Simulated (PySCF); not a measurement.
Species: ZnMe(CF3), C2H3F3Zn (singlet state).
Bonds: Zn1–C2, Zn1–C6, C6–F7, C6–F8, C6–F9. Hydrogens: H3, H4, H5 on C2.

Method: PBE0-D3(BJ)/def2-SVP geometry optimisation, gas phase in PySCF; density fitting, grid level 1; the optimiser is geomeTRIC in internal coordinates, started from a GFN2-xTB structure with every atom displaced at random (about 0.03 Å).

Step 1: E = -58661.4380 eV
```
atom  x, y, z in Å  |  force x, y, z in eV/Å
Zn1     0.0388   -0.0345    0.0787   -0.237   0.145   0.015
C2      0.0007   -0.0307    2.0274    0.056  -0.300  -0.485
H3     -0.8449    0.5561    2.4088   -0.044   0.043   0.060
H4      0.9389    0.3911    2.3990    0.158   0.148   0.195
H5     -0.0761   -1.0651    2.3985   -0.057   0.046   0.068
C6     -0.0040    0.0331   -1.9418    0.871  -0.529   0.178
F7     -1.0614   -0.5633   -2.4974   -0.328  -0.172  -0.107
F8      1.0949   -0.6210   -2.4431   -0.405   0.235   0.149
F9      0.0457    1.2649   -2.4557   -0.014   0.383  -0.072
```

Step 2: E = -58661.4585 eV
```
atom  x, y, z in Å  |  force x, y, z in eV/Å
Zn1     0.0248   -0.0264    0.0712   -0.143   0.090   0.084
C2      0.0060   -0.0345    2.0052    0.078  -0.153  -0.128
H3     -0.8379    0.5537    2.3927   -0.041   0.024   0.042
H4      0.9396    0.3945    2.3956    0.042   0.047   0.076
H5     -0.0790   -1.0649    2.3878   -0.026   0.049   0.027
C6      0.0039    0.0272   -1.9293    0.379  -0.246   0.059
F7     -1.0631   -0.5691   -2.4839   -0.143  -0.062  -0.074
F8      1.0910   -0.6193   -2.4268   -0.132   0.088  -0.029
F9      0.0476    1.2691   -2.4379   -0.014   0.162  -0.058
```

Task: Estimate the geometry and energy of step 3. (The exact step hangs on the optimiser's Hessian estimate; all steps are aligned on step 2, rigid shifts and turns removed.)

Result: E = -58661.4650 eV, largest force 0.069 eV/Å
```
atom  x, y, z in Å  |  force x, y, z in eV/Å
Zn1     0.0113   -0.0186    0.0729   -0.041   0.029  -0.014
C2      0.0099   -0.0373    2.0037    0.020   0.008   0.065
H3     -0.8330    0.5518    2.3992   -0.005  -0.004   0.000
H4      0.9394    0.3958    2.4082   -0.014  -0.012  -0.018
H5     -0.0823   -1.0628    2.3956   -0.002   0.005  -0.008
C6      0.0129    0.0205   -1.9331    0.022  -0.028  -0.051
F7     -1.0626   -0.5719   -2.4900   -0.014  -0.015   0.032
F8      1.0889   -0.6167   -2.4422    0.031  -0.011  -0.038
F9      0.0483    1.2697   -2.4399    0.001   0.028   0.033
```

The energy changes by -0.0065 eV. The first-order estimate −F·Δx gives -0.0117 eV and the mean of the old and new forces, exact on a quadratic surface, -0.0065 eV. The step makes an angle of 54° with the force vector and moves no atom by more than 0.016 Å.

What follows is the cost of the whole optimisation. Time: 37 s of wall time; peak memory 0.47 GiB. Hardware: one thread of an Intel Xeon at 2.60 GHz, shared host with 128 logical CPUs at a one-minute load of 82.
